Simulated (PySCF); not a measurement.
How do the members of this family differ from one of them?

PySCF, wB97X-D/def2-SVPD, density fitting, gas phase; each molecule at its own PBE0-D3(BJ)/def2-SVP geometry, one conformer. Singlet excitations by full TDDFT with frozen cores and triplets by Tamm–Dancoff TDDFT. 

Torsions of the conformers computed, which needn't be the lowest (atom-mapped SMILES):
- `[BH2:1][CH2:2][CH2:3][B:4]([F:5])[F:6]`: B1–C2–C3–B4 -59°, C2–C3–B4–F5 176°
- `[CH3:1][C:2](=[O:3])[O:4][CH2:5][CH2:6][B:7]([F:8])[F:9]`: C1–C2–O4–C5 178°, C2–O4–C5–C6 -78°, O4–C5–C6–B7 -173°, C5–C6–B7–F8 -178°
- `[F:1][B:2]([F:3])[CH2:4][CH2:5][CH:6]1[CH2:7][CH2:8]1`: F1–B2–C4–C5 -3°, B2–C4–C5–C6 -179°, C4–C5–C6–C7 82°
- `[H]/[N:1]=[CH:2]\[CH2:3][CH2:4][B:5]([F:6])[F:7]`: N1–C2–C3–C4 127°, C2–C3–C4–B5 178°, C3–C4–B5–F6 -4°
- `[CH2:1]=[C:2]([CH3:3])[CH2:4][CH2:5][B:6]([F:7])[F:8]`: C1–C2–C4–C5 4°, C2–C4–C5–B6 60°, C4–C5–B6–F7 42°
- `[F:1][B:2]([F:3])[CH2:4][CH2:5][CH:6]([F:7])[F:8]`: F1–B2–C4–C5 -168°, B2–C4–C5–C6 -172°, C4–C5–C6–F7 178°
- `[CH3:1][Si:2]([CH3:3])([CH3:4])[O:5][CH2:6][CH2:7][B:8]([F:9])[F:10]`: C1–Si2–O5–C6 -58°, Si2–O5–C6–C7 -178°, O5–C6–C7–B8 -177°, C6–C7–B8–F9 -177°
- `[CH3:1]/[N:2]=[CH:3]\[CH2:4][CH2:5][B:6]([F:7])[F:8]`: N2–C3–C4–C5 -178°, C3–C4–C5–B6 177°, C4–C5–B6–F7 -178°
- `[F:1][B:2]([F:3])[CH2:4][CH2:5][B:6]([Cl:7])[Cl:8]`: F1–B2–C4–C5 -150°, B2–C4–C5–B6 61°, C4–C5–B6–Cl7 -15°
- `[O:1]=[CH:2][CH2:3][CH2:4][B:5]([F:6])[F:7]`: O1–C2–C3–C4 -12°, C2–C3–C4–B5 23°, C3–C4–B5–F6 -130°
- `[F:1][B:2]([F:3])[CH2:4][CH2:5][Cl:6]`: F1–B2–C4–C5 173°, B2–C4–C5–Cl6 179°
- `[F:1][B:2]([F:3])[CH2:4][CH2:5][CH2:6][C:7]([F:8])([F:9])[F:10]`: F1–B2–C4–C5 -167°, B2–C4–C5–C6 67°, C4–C5–C6–C7 176°, C5–C6–C7–F8 59°
- `[F:1][B:2]([F:3])[CH2:4][CH2:5][CH:6]([Cl:7])[Cl:8]`: F1–B2–C4–C5 174°, B2–C4–C5–C6 179°, C4–C5–C6–Cl7 -62°
- `[CH3:1][C:2](=[O:3])[NH:4][CH2:5][CH2:6][B:7]([F:8])[F:9]`: C1–C2–N4–C5 -176°, C2–N4–C5–C6 91°, N4–C5–C6–B7 -179°, C5–C6–B7–F8 2°

Reference: `BCCB(F)F`, with HOMO energy -10.96 eV, LUMO energy 0.58 eV, lowest singlet excitation 6.03 eV, lowest triplet excitation 5.45 eV, mean polarisability 51.9 au and dipole moment 1.97 D.

Changes against it:

```
           molecule  Δ HOMO energy (eV)  Δ LUMO energy (eV)  Δ lowest singlet excitation (eV)  Δ lowest triplet excitation (eV)  Δ mean polarisability (au)  Δ dipole moment (D)
      C=C(C)CCB(F)F               +1.76               +1.32                             +1.02                             -0.97                       +21.8                +0.21
       FB(F)CCC(F)F               -0.56               +1.11                             +2.57                             +2.39                        -0.5                -0.28
C[Si](C)(C)OCCB(F)F               +1.33               +1.23                             +1.56                             +2.07                       +50.1                -0.03
      C/N=C\CCB(F)F               +1.95               +0.76                             -1.18                             -1.33                       +17.6                -1.36
     FB(F)CCB(Cl)Cl               -0.13               -0.28                             +0.16                             +0.41                       +24.0                +0.33
         O=CCCB(F)F               +0.22               -0.84                             -1.00                             -0.89                        -1.0                +3.74
          FB(F)CCCl               +0.41               +1.01                             +1.41                             +1.34                        +0.2                -1.41
   FB(F)CCCC(F)(F)F               -0.70               +1.10                             +2.37                             +2.18                       +11.4                +0.24
     FB(F)CCC(Cl)Cl               +0.16               +0.86                             +1.09                             +1.03                       +24.3                -0.63
     CC(=O)NCCB(F)F               +1.56               +1.16                             -0.24                             -0.12                       +20.9                +2.47
```

Rows whose labels were lost:

```csv
row,Δ HOMO energy (eV),Δ LUMO energy (eV),Δ lowest singlet excitation (eV),Δ lowest triplet excitation (eV),Δ mean polarisability (au),Δ dipole moment (D)
P,+0.79,+1.15,-0.06,+0.05,+15.8,+0.63
Q,+0.93,+1.33,+2.15,+2.18,+18.7,-0.18
R,+1.31,+0.86,-0.63,-0.84,+5.3,-0.88
```

Which row belongs to which of `CC(=O)OCCB(F)F`, `FB(F)CCC1CC1` and `[H]/N=C\CCB(F)F`?

P = `CC(=O)OCCB(F)F`, Q = `FB(F)CCC1CC1` and R = `[H]/N=C\CCB(F)F`. P and Q are told apart most clearly by the lowest singlet excitation (-0.06 against +2.15 eV); P and R are told apart most clearly by the mean polarisability (+15.8 against +5.3 au); Q and R are told apart most clearly by the lowest triplet excitation (+2.18 against -0.84 eV).

Which row has the smallest HOMO–LUMO gap and which the largest, and does the HOMO or the LUMO shift more there?

Smallest, counted from the reference: `C/N=C\CCB(F)F`, -1.19 eV (HOMO +1.95, LUMO +0.76), the larger shift being that of the HOMO. Largest: `FB(F)CCCC(F)(F)F`, +1.80 eV (HOMO -0.70, LUMO +1.10), the larger shift being that of the LUMO.

Fit a straight line for the change of the lowest triplet excitation against that of the lowest singlet excitation over the labelled rows, and test it on P, Q and R.

Over the 10 labelled rows the slope is 0.938 eV/eV, the intercept -0.12 eV, r = 0.88 and the standard error 0.71 eV. P: predicted -0.17, computed +0.05 eV; Q: predicted +1.90, computed +2.18 eV; R: predicted -0.71, computed -0.84 eV. The mean miss is 0.21 eV, against 1.2 eV for guessing the labelled rows' mean: the line carries over to these rows.

Cost: 14 timed runs behind this (TDDFT wB97X-D/def2-SVPD; inputs of 10 to 23 atoms) needed 53 s to 14 min of wall time each (median 3.7 min), on one thread of various Arm Neoverse and Intel Xeon processors. The hosts were shared with other jobs.
